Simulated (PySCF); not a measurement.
Job file and geometry (Å, from GFN2-xTB) of an NMR shielding run on `FB(F)[C@@H]1C[C@@H](F)CCO1`, C₅H₈BF₃O, GIAO PBE0/pcSseg-1 NMR shielding, non-relativistic, gas phase (PySCF); density fitting, a coarse starting grid and PySCF grid level 2 are the driver's defaults:

```
$ OMP_NUM_THREADS=1 python probes_run.py task.json out

{"job": {"kind": "nmr", "xc": "PBE0", "basis": "pcSseg-1"}, "charge": 0, "multiplicity": 1}
F      3.302084     1.138892    -0.115521
B      2.580997     0.226871     0.504601
F      3.186598    -0.347580     1.511819
C      1.104795    -0.125041     0.011912
C      0.250089     1.135870    -0.249268
C     -1.137808     0.727853    -0.736688
F     -1.026618     0.173620    -2.001148
C     -1.763180    -0.295705     0.206961
C     -0.781397    -1.446747     0.440057
O      0.457972    -0.988189     0.932859
H      1.189807    -0.649627    -0.961107
H      0.141192     1.702959     0.675338
H      0.741965     1.759281    -0.995855
H     -1.785620     1.605445    -0.858890
H     -1.986779     0.198467     1.152757
H     -2.688013    -0.681653    -0.222145
H     -1.163972    -2.134828     1.195472
H     -0.630871    -1.993571    -0.502811
```

Question: What does the program print?

Answer: 
```
coarse grid: 15824 points
cycle   1  E = -594.1707795349  dE =  1.366e+00  |g| = 8.849e-01  |ddm| = 3.719e+00
cycle   2  E = -594.0515316761  dE =  1.192e-01  |g| = 1.268e+00  |ddm| = 1.435e+00
cycle   3  E = -594.3006345100  dE = -2.491e-01  |g| = 9.005e-02  |ddm| = 9.101e-01
cycle   4  E = -594.3018939191  dE = -1.259e-03  |g| = 4.640e-02  |ddm| = 8.825e-02
cycle   5  E = -594.3023177072  dE = -4.238e-04  |g| = 9.165e-03  |ddm| = 3.791e-02
cycle   6  E = -594.3023282325  dE = -1.053e-05  |g| = 3.899e-03  |ddm| = 7.768e-03
cycle   7  E = -594.3023309966  dE = -2.764e-06  |g| = 3.584e-04  |ddm| = 2.982e-03
final grid: 156248 points
cycle   8  E = -594.3885343252  dE = -8.018e-05  |g| = 1.231e-02  |ddm| = 3.309e-02
cycle   9  E = -594.3885038027  dE =  3.052e-05  |g| = 1.804e-02  |ddm| = 2.007e-02
cycle  10  E = -594.3885636137  dE = -5.981e-05  |g| = 1.312e-03  |ddm| = 1.221e-02
cycle  11  E = -594.3885639402  dE = -3.266e-07  |g| = 3.509e-04  |ddm| = 1.495e-03
cycle  12  E = -594.3885639640  dE = -2.374e-08  |g| = 9.022e-05  |ddm| = 3.690e-04
cycle  13  E = -594.3885639651  dE = -1.137e-09  |g| = 3.942e-05  |ddm| = 7.713e-05
cycle  14  E = -594.3885639653  dE = -2.285e-10  |g| = 5.350e-06  |ddm| = 2.914e-05
converged SCF energy = -594.3885639653

GIAO shielding tensors (ppm)
atom      isotropic    diamagn.    paramagn.     s11        s22        s33       span
  0 F      252.493     466.965    -214.472     76.787    296.924    383.768    306.981
  1 B       73.421     191.803    -118.382     49.090     83.268     87.905     38.815
  2 F      241.292     465.493    -224.201     57.572    282.833    383.472    325.900
  3 C      122.487     251.600    -129.113     92.877    101.673    172.910     80.033
  4 C      150.967     250.525     -99.558    143.317    150.722    158.862     15.544
  5 C       98.792     242.266    -143.474     62.270     78.318    155.788     93.518
  6 F      392.883     475.880     -82.997    323.113    423.023    432.513    109.400
  7 C      151.938     250.120     -98.182    142.534    151.976    161.305     18.772
  8 C      119.553     243.485    -123.932     89.977     98.127    170.555     80.578
  9 O      290.214     396.797    -106.584    242.563    297.820    330.258     87.694
 10 H       27.720      31.422      -3.702     25.216     27.178     30.767      5.551
 11 H       30.109      31.789      -1.679     26.741     28.715     34.871      8.129
 12 H       29.813      31.037      -1.224     25.339     28.843     35.257      9.918
 13 H       26.529      29.523      -2.994     23.287     25.523     30.777      7.490
 14 H       30.082      30.538      -0.456     27.169     27.439     35.638      8.470
 15 H       30.032      29.288       0.744     26.308     27.571     36.218      9.910
 16 H       27.676      28.499      -0.824     22.713     26.598     33.716     11.003
 17 H       27.731      29.623      -1.892     23.359     27.482     32.353      8.994
```

Size and cost of the density-fitted run: 210 basis functions, 74 s wall time on 1 thread of an Arm Neoverse N1, shared host; peak memory 0.94 GiB.
